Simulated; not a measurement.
Input (RI-MP2/def2-QZVPPD): A basis named .json is the Basis Set Exchange file of that set.

Input:
```yaml
crystal:
  periodic: [false, false, false]
  atoms:
    - {symbol: Mg, position_ang: [-0.00000000, -0.00000000, -1.24137164]}
    - {symbol: Cl, position_ang: [0.00000000, 0.00000000, 0.87626233]}
basis:
  gaussian:
    orbitals: def2-QZVPPD.json
    fitting: {mean_field: def2-universal-jkfit, correlation: def2-QZVPPD-RIFIT.json}
total_charge: 1
magnetization: {spin_polarized: true, initial_magnetization: 2}
correlation: {method: mp2, electrons: outside_noble_gas}
```

Output:

```
WARN dft: RAYON_NUM_THREADS=1 ignored (pool sized by the plan → 1); use --threads N
Functional definition: HF
integrals: 0.05 GiB planned
240 factors; integrals over basis functions are off by at most 1.6e0 eV
337 factors; integrals over basis functions are off by at most 9.5e-1 eV
mean field: 0.24 GiB planned
mean field evaluation 1: about -17926.9343 eV, gradient 1.3e1 eV
mean field evaluation 2: about -17927.8102 eV, gradient 4.4e0 eV
mean field evaluation 4: about -17927.9501 eV, gradient 5.2e-1 eV
mean field evaluation 8: about -17926.8193 eV, gradient 1.1e1 eV
mean field evaluation 16: about -17927.7626 eV, gradient 1.5e0 eV
mean field -17927.95668027 eV, -658.8402559943 hartree, gradient 2.1e-6 eV, S^2 2.010481; 6 other end points of the search recorded, 0 dependent functions left out
10 core orbitals not correlated
reference -17927.95668027 eV, -658.8402559943 hartree; 5, 3 occupied and 127, 129 virtual orbitals, 337 factors
second order -4.90575157 eV of doubles, -0.00000000 eV of singles
Total energy: -17932.86243183 eV, -659.0205390391 hartree
```
